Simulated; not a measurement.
Pb, configuration [Hg] 6p2.

All-electron calculation, Dirac Kohn-Sham, BLYP, spin-unpolarised, spherical densities, point nucleus; open shells fill j = l - 1/2 first. Program: a radial shooting solver on a logarithmic mesh with Libxc functionals.

Energy parts (hartree):
part                       energy
total                 -20929.7219
kinetic                24373.9321
electron-nucleus      -52988.3192
Hartree                 8076.0237
exchange-correlation    -391.3585

Orbitals (lengths in bohr, moments of r in powers of bohr; r(max) is where P^2 peaks):
orbital  occ.  eigenvalue (hartree)   <1/r>      <r^2>    r(max)  small-component weight
1s1/2       2             -3233.512   101.5  0.0003571  0.009835                9.80e-02
2s1/2       2             -577.7990   25.08   0.005361   0.05736                2.26e-02
2p1/2       2             -554.8217   25.01   0.003774   0.04197                2.27e-02
2p3/2       4             -474.3200   19.97   0.004956   0.04969                1.99e-02
3s1/2       2             -138.6383   9.194    0.03475    0.1614                7.60e-03
3p1/2       2             -128.2836   9.101    0.03158    0.1504                7.54e-03
3p3/2       4             -110.3226   7.780    0.03792    0.1660                6.75e-03
3d3/2       4             -93.32770   7.681    0.02892    0.1289                6.64e-03
3d5/2       6             -89.50638   7.387    0.03064    0.1331                6.42e-03
4s1/2       2             -31.33978   3.904     0.1667    0.3627                2.62e-03
4p1/2       2             -26.86132   3.793     0.1691    0.3603                2.52e-03
4p3/2       4             -22.46343   3.336     0.2004    0.3919                2.21e-03
4d3/2       4             -15.17651   3.139     0.2083    0.3831                2.01e-03
4d5/2       6             -14.35607   3.036     0.2191    0.3927                1.93e-03
4f5/2       6              -4.92219   2.695     0.2435    0.3475                1.57e-03
4f7/2       8              -4.73729   2.656     0.2504    0.3520                1.54e-03
5s1/2       2              -5.23680   1.621     0.8172    0.7895                7.04e-04
5p1/2       2              -3.70849   1.498     0.9393    0.8278                6.16e-04
5p3/2       4              -2.88459   1.329      1.140    0.9050                5.19e-04
5d3/2       4              -0.78687   1.030      1.917     1.055                3.24e-04
5d5/2       6              -0.69218  0.9887      2.077     1.088                3.02e-04
6s1/2       2              -0.40949  0.5507      6.225     1.974                9.71e-05
6p1/2       2              -0.14424  0.4131      11.36     2.428                5.23e-05
6p3/2       0              -0.09447  0.3465      16.04     2.825                3.60e-05

The highest occupied level is 6p1/2 at -3.925 eV. For comparison, the ionisation energy in NIST's Atomic Spectra Database is 7.417 eV (measured). In exact Kohn-Sham theory the highest level is minus the ionisation energy, but local and semilocal functionals leave it too shallow, through self-interaction and a potential that decays too fast; potentials with the right tail come closer.

Beside tabulated values, note that spin-unpolarised runs miss the spin-polarisation part of the exchange energy of open shells.

Cost: the run behind this took 0.18 s of wall time on one thread (processor not recorded).
